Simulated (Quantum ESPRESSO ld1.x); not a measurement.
The numbers below are computed, except where a source is named.
The run below uses ld1.x (Quantum ESPRESSO 7.5).

```
 &input
    atom='Po',
    iswitch=1,
    rel=0,
    lsd=1,
    dft='PW',
    config='[Hg] 6p2 7s0 5f0',
    verbosity='high',
    prefix='ld1',
    max_out_wfc=37,
    file_charge='ld1.rho',
 /
```

Command: `OMP_NUM_THREADS=1 ld1.x < ld1.in > ld1.out`

Output (excerpt):

```
     Program LD1 v.7.5 starts

     --------------------------- All-electron run ----------------------------

     atomic number is 84.00
     dft =PW   lsd =1 sic =0 latt =0  beta=0.20 tr2=1.0E-14
     Exchange-correlation= PW
                           (   1   4   0   0   0   0   0)
     mesh =2005 r(mesh) =  99.60210 a.u. xmin = -7.00 dx = 0.00800
     1 Ry =  13.60569312 eV

     n l     nl                  e(Ry)          e(Ha)          e(eV)
     1 0     1S 1( 1.00)   -6103.313914793   -3051.656957397 -83039.8161580
     2 0     2S 1( 1.00)   -1035.882433307    -517.941216654 -14093.8984991
     2 1     2P 1( 3.00)    -998.875774343    -499.437887172 -13590.3972537
     3 0     3S 1( 1.00)    -250.896396724    -125.448198362  -3413.6193795
     3 1     3P 1( 3.00)    -233.126118456    -116.563059228  -3171.8424267
     4 0     4S 1( 1.00)     -58.172974770     -29.086487385   -791.4836428
     4 1     4P 1( 3.00)     -50.290642926     -25.145321463   -684.2390546
     3 2     3D 1( 5.00)    -199.841438388     -99.920719194  -2718.9812840
     5 0     5S 1( 1.00)     -11.378792743      -5.689396372   -154.8163622
     5 1     5P 1( 3.00)      -8.634091598      -4.317045799   -117.4728007
     4 2     4D 1( 5.00)     -35.674537801     -17.837268901   -485.3768136
     6 0     6S 1( 1.00)      -2.225420829      -1.112710415    -30.2783929
     5 2     5D 1( 5.00)      -4.093619764      -2.046809882    -55.6965343
     4 3     4F 1( 7.00)     -15.740833330      -7.870416665   -214.1649478
     6 1     6P 1( 2.00)      -1.601126666      -0.800563333    -21.7844381
     7 0     7S 1( 0.00)      -0.724950265      -0.362475133     -9.8634508
     5 3     5F 1( 0.00)      -0.454483158      -0.227241579     -6.1835584
     1 0     1S 2( 1.00)   -6103.310995149   -3051.655497575 -83039.7764342
     2 0     2S 2( 1.00)   -1035.881103534    -517.940551767 -14093.8804066
     2 1     2P 2( 3.00)    -998.873639384    -499.436819692 -13590.3682061
     3 0     3S 2( 1.00)    -250.894612897    -125.447306448  -3413.5951093
     3 1     3P 2( 3.00)    -233.124070179    -116.562035089  -3171.8145584
     4 0     4S 2( 1.00)     -58.169777014     -29.084888507   -791.4401351
     4 1     4P 2( 3.00)     -50.287268168     -25.143634084   -684.1931387
     3 2     3D 2( 5.00)    -199.839557674     -99.919778837  -2718.9556955
     5 0     5S 2( 1.00)     -11.369753786      -5.684876893   -154.6933809
     5 1     5P 2( 3.00)      -8.623699302      -4.311849651   -117.3314063
     4 2     4D 2( 5.00)     -35.671020370     -17.835510185   -485.3289565
     6 0     6S 2( 1.00)      -2.132419564      -1.066209782    -29.0130462
     5 2     5D 2( 5.00)      -4.073610889      -2.036805444    -55.4242997
     4 3     4F 2( 7.00)     -15.737114749      -7.868557375   -214.1143539
     6 1     6P 2( 0.00)      -1.504718360      -0.752359180    -20.4727362
     7 0     7S 2( 0.00)      -0.693865239      -0.346932620     -9.4405175
     5 3     5F 2( 0.00)      -0.396835546      -0.198417773     -5.3992227

     final scf error:  9.7E-16 reached in  29 iterations

     Etot =  -41340.532575 Ry,  -20670.266288 Ha, -562466.599761 eV
     Total magnetization:    2.00 Bohr mag.

     Ekin =   41327.708451 Ry,   20663.854226 Ha,  562292.118668 eV
     Encl =  -98226.095710 Ry,  -49113.047855 Ha,-1336434.114898 eV
     Eh   =   16292.482476 Ry,    8146.241238 Ha,  221670.516785 eV
     Exc  =    -734.627793 Ry,    -367.313897 Ha,   -9995.120316 eV

     normalization and overlap integrals

     s(1S/1S) =  1.000000  <r> =   0.0180  <r2> =    0.0004  r(max) =   0.0120
     s(2S/2S) =  1.000000  <r> =   0.0757  <r2> =    0.0067  r(max) =   0.0649
     s(2P/2P) =  1.000000  <r> =   0.0639  <r2> =    0.0049  r(max) =   0.0502
     s(3S/3S) =  1.000000  <r> =   0.1901  <r2> =    0.0411  r(max) =   0.1764
     s(3P/3P) =  1.000000  <r> =   0.1807  <r2> =    0.0377  r(max) =   0.1655
     s(4S/4S) =  1.000000  <r> =   0.4135  <r2> =    0.1924  r(max) =   0.3895
     s(4P/4P) =  1.000000  <r> =   0.4153  <r2> =    0.1955  r(max) =   0.3895
     s(3D/3D) =  1.000000  <r> =   0.1572  <r2> =    0.0288  r(max) =   0.1302
     s(5S/5S) =  1.000000  <r> =   0.9017  <r2> =    0.9099  r(max) =   0.8396
     s(5P/5P) =  1.000000  <r> =   0.9601  <r2> =    1.0374  r(max) =   0.8739
     s(4D/4D) =  1.000000  <r> =   0.4174  <r2> =    0.2005  r(max) =   0.3773
     s(6S/6S) =  1.000000  <r> =   2.1935  <r2> =    5.3707  r(max) =   1.9762
     s(5D/5D) =  1.000000  <r> =   1.1545  <r2> =    1.5296  r(max) =   0.9932
     s(4F/4F) =  1.000000  <r> =   0.4204  <r2> =    0.2095  r(max) =   0.3293
     s(6P/6P) =  1.000000  <r> =   2.5267  <r2> =    7.1494  r(max) =   2.2461
     s(7S/7S) =  1.000000  <r> =   4.7539  <r2> =   25.1859  r(max) =   4.4691
     s(5F/5F) =  1.000000  <r> =   3.7530  <r2> =   17.1636  r(max) =   3.0198
     s(1S/1S) =  1.000000  <r> =   0.0180  <r2> =    0.0004  r(max) =   0.0120
     s(2S/2S) =  1.000000  <r> =   0.0757  <r2> =    0.0067  r(max) =   0.0649
     s(2P/2P) =  1.000000  <r> =   0.0639  <r2> =    0.0049  r(max) =   0.0502
     s(3S/3S) =  1.000000  <r> =   0.1901  <r2> =    0.0411  r(max) =   0.1764
     s(3P/3P) =  1.000000  <r> =   0.1807  <r2> =    0.0377  r(max) =   0.1655
     s(4S/4S) =  1.000000  <r> =   0.4135  <r2> =    0.1924  r(max) =   0.3895
     s(4P/4P) =  1.000000  <r> =   0.4153  <r2> =    0.1955  r(max) =   0.3895
     s(3D/3D) =  1.000000  <r> =   0.1572  <r2> =    0.0288  r(max) =   0.1302
     s(5S/5S) =  1.000000  <r> =   0.9014  <r2> =    0.9090  r(max) =   0.8396
     s(5P/5P) =  1.000000  <r> =   0.9593  <r2> =    1.0353  r(max) =   0.8739
     s(4D/4D) =  1.000000  <r> =   0.4174  <r2> =    0.2005  r(max) =   0.3773
     s(6S/6S) =  1.000000  <r> =   2.1873  <r2> =    5.3521  r(max) =   1.9605
     s(5D/5D) =  1.000000  <r> =   1.1492  <r2> =    1.5136  r(max) =   0.9932
     s(4F/4F) =  1.000000  <r> =   0.4203  <r2> =    0.2094  r(max) =   0.3293
     s(6P/6P) =  1.000000  <r> =   2.5417  <r2> =    7.2606  r(max) =   2.2282
     s(7S/7S) =  1.000000  <r> =   4.8924  <r2> =   26.6386  r(max) =   4.5776
     s(5F/5F) =  1.000000  <r> =   4.2484  <r2> =   22.1675  r(max) =   3.4597

     ------------------------ End of All-electron run ------------------------
```

Run on one thread of a shared host, so times are rough (Intel(R) Xeon(R) Processor @ 2.60GHz): 0.76 s of CPU time, 0.8 s wall, 29 iterations on 2005 mesh points.
